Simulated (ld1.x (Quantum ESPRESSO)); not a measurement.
# PBE RRKJ dataset for Sc, scalar-relativistic all-electron reference.

ld1.x (Quantum ESPRESSO) 7.5 was run on this input:

```
&input
   title='Sc', zed=21., rel=1, dft='PBE', iswitch=3,
   config='[Ar] 3d1 4s1.75 4p0.25 4f-2',
   nld=4, rlderiv=2.95, eminld=-4.0, emaxld=5.0, deld=0.02
 /
 &inputp
   pseudotype=2, tm=.false., lloc=2,
   nlcc=.true., rcore=1.25,
   file_pseudopw='Sc.UPF', file_wfcaegen='ae.wfc', file_wfcncgen='nc.wfc', file_beta='beta', file_chi='chi'
 /
4
4S  1  0   1.75   0.00  2.70  2.70  0.0
3P  2  1   6.00   0.00  1.55  1.55  0.0
4F  4  3  -2.00   0.45  2.10  2.10  0.0
3D  3  2   1.00   0.00  2.35  2.35  0.0
 &test
   configts(1)='3p6 3d1 4s1.75 4p0.25'
 /
```

Command:

```bash
ld1.x < Sc.in > Sc.out
```

Resulting log (shortened: banner, matrices, multipoles, cross overlaps and the repeated all-electron block are left out):

```
[... start of the log left out ...]

     normalization and overlap integrals

     s(1S/1S) =  1.000000  <r> =   0.0730  <r2> =    0.0072  r(max) =   0.0476
     s(2S/2S) =  1.000000  <r> =   0.3435  <r2> =    0.1396  r(max) =   0.2845
     s(2P/2P) =  1.000000  <r> =   0.3077  <r2> =    0.1170  r(max) =   0.2329
     s(3S/3S) =  1.000000  <r> =   1.0748  <r2> =    1.3327  r(max) =   0.9213
     s(3P/3P) =  1.000000  <r> =   1.1682  <r2> =    1.6093  r(max) =   0.9685
     s(3D/3D) =  1.000000  <r> =   1.8477  <r2> =    4.6895  r(max) =   1.0974
     s(4S/4S) =  1.000000  <r> =   3.7014  <r2> =   15.7588  r(max) =   3.0971
     s(4P/4P) =  1.000000  <r> =   5.0273  <r2> =   29.6406  r(max) =   4.0268

     ------------------------ End of All-electron run ------------------------

     --------------------- Generating NC pseudopotential ---------------------

      Generating local pot.: lloc=2, matching radius rcloc =   2.3500

      Computing core charge for nlcc:

       r > 1.26 : true rho core
       r < 1.26 : rho core = a sin(br)/r    a=   2.14  b=   2.00

      Integrated core pseudo-charge :   2.22
     Message from routine compute phi:
     negative determinant

      ld=   0.176911 f2ae  0.307188 faenor  0.247796
           0        1174        1173   100.03074235334188

 %%%%%%%%%%%%%%%%%%%%%%%%%%%%%%%%%%%%%%%%%%%%%%%%%%%%%%%%%%%%%%%%%%%%%%%%%%%%%%
     Error in routine compute_chi (1):
     n is too large
 %%%%%%%%%%%%%%%%%%%%%%%%%%%%%%%%%%%%%%%%%%%%%%%%%%%%%%%%%%%%%%%%%%%%%%%%%%%%%%

     stopping ...
```

The run stopped because the Bessel-function wave could not be built (negative determinant in compute_phi), and the routine for χ then failed on it.

The run took about 0.08 s on one core of a shared server CPU.
